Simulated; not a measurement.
Th61+, configuration [Ar] 3d10 4s1.

Calculated with a radial shooting solver on a logarithmic mesh with Libxc functionals: scalar-relativistic Kohn-Sham, PBE, spin-unpolarised, spherical densities, point nucleus.

Energy parts (hartree):
part                       energy
total                 -23262.6774
kinetic                27610.6376
electron-nucleus      -54196.5585
Hartree                 3632.2173
exchange-correlation    -308.9738

Orbitals (lengths in bohr, moments of r in powers of bohr; r(90%) holds 90 % of the orbital's charge):
| orbital | occ. | eigenvalue (hartree) | <r^4> | r(90%) |
|---|---|---|---|---|
| 1s | 2 | -4183.451 | 2.190e-07 | 0.0260 |
| 2s | 2 | -885.8067 | 0.00003002 | 0.0921 |
| 2p | 6 | -763.3563 | 0.00002671 | 0.0894 |
| 3s | 2 | -316.3734 | 0.0009785 | 0.219 |
| 3p | 6 | -281.7709 | 0.001114 | 0.227 |
| 3d | 10 | -252.3939 | 0.0008184 | 0.211 |
| 4s | 1 | -157.9305 | 0.01301 | 0.415 |

The highest occupied level is 4s at -4297.5 eV. The density falls to 0.001 e/bohr^3 at r = 0.69 bohr. Summed over all electrons, <r^2> = 0.5604 bohr^2, which gives a Langevin (diamagnetic) susceptibility term of -0.444 x 10^-6 cm^3/mol. For comparison, the ionisation energy in NIST's Atomic Spectra Database is 4313 eV (semi-empirical). In exact Kohn-Sham theory the highest level is minus the ionisation energy, but local and semilocal functionals leave it too shallow, through self-interaction and a potential that decays too fast; potentials with the right tail come closer.

Beside tabulated values, note that spin-unpolarised runs miss the spin-polarisation part of the exchange energy of open shells, and scalar-relativistic runs lack spin-orbit coupling.

Cost: the calculation behind this took 0.1 s on one thread (processor not recorded).
